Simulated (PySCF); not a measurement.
Input for PySCF:
```python
from pyscf import gto, scf, dft

mol = gto.M(
    atom='''
C    -1.13674550   -0.86428819    0.11818225
C    -0.00836207    0.06010646    0.00664841
C     1.33979571   -0.44310922   -0.25468366
C    -0.21988461    1.42244201    0.14911790
H    -1.33976952   -1.03755099    1.18613332
H    -0.93335336   -1.83665012   -0.32609883
H    -2.06528762   -0.43738538   -0.26677657
H     1.46197013   -1.48787502    0.02643543
H     2.11532033    0.18319205    0.18937314
H     1.52473313   -0.39064113   -1.33885260
H     0.56402530    2.13969003   -0.04692704
H    -1.17645948    1.81631407    0.46112372
''',
    basis='sto-3g',
    charge=1,
    spin=1,
    verbose=4,
)

mf = dft.UKS(mol)
mf.xc = 'pbe'
mf.kernel()
```

Problem. What <S^2> does PBE/STO-3G run with PySCF give?

Solution. 0.751

Problem. What is the computed Mulliken (on the basis functions themselves) charges in atom order (PBE/STO-3G)?

Solution. C1 -0.26, C2 0.15, C3 -0.26, C4 -0.02, H5 0.19, H6 0.16, H7 0.16, H8 0.16, H9 0.16, H10 0.19, H11 0.18, H12 0.18

These values belong to the state on which the SCF converged, which isn't shown to be the lowest.
